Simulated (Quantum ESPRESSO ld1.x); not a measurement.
Species: the boron ion B2+. Configuration: 2s1 3d2 (not the ground configuration). All-electron calculation, Dirac Kohn-Sham, relativistic LDA (MacDonald-Vosko exchange, VWN5 correlation), spin-unpolarised, spherical densities, point nucleus; open shells fill j = l - 1/2 first. Program: ld1.x of Quantum ESPRESSO 7.5.

Normalised radial functions P(r) = r R(r) (large component), r in bohr:

r,3d3/2,3d5/2
0.02146,0.0000,0.0000
0.02664,0.0000,0.0000
0.03306,0.0001,0.0001
0.04103,0.0001,0.0001
0.05092,0.0002,0.0002
0.0632,0.0004,0.0004
0.07907,0.0007,0.0007
0.09813,0.0013,0.0013
0.1218,0.0023,0.0023
0.1512,0.0042,0.0042
0.1876,0.0076,0.0076
0.2328,0.0134,0.0134
0.289,0.0234,0.0234
0.3586,0.0400,0.0400
0.4451,0.0667,0.0666
0.5569,0.1097,0.1097
0.6911,0.1705,0.1704
0.8578,0.2524,0.2523
1.065,0.3526,0.3525
1.321,0.4606,0.4605
1.64,0.5565,0.5565
2.035,0.6148,0.6148
2.526,0.6114,0.6114
3.135,0.5353,0.5353
3.922,0.3946,0.3946
4.867,0.2404,0.2404
6.041,0.1145,0.1145
7.497,0.0404,0.0404
9.305,0.0099,0.0099

3d3/2: eigenvalue -13.609 eV, 0 radial nodes, <r> = 2.73 bohr, 90 % of the charge inside 4.22 bohr. 3d5/2 (empty): eigenvalue -13.607 eV, 0 radial nodes, <r> = 2.73 bohr, 90 % of the charge inside 4.22 bohr.

Time and hardware: the calculation behind this took 0.57 s of wall time on one thread (processor not recorded).
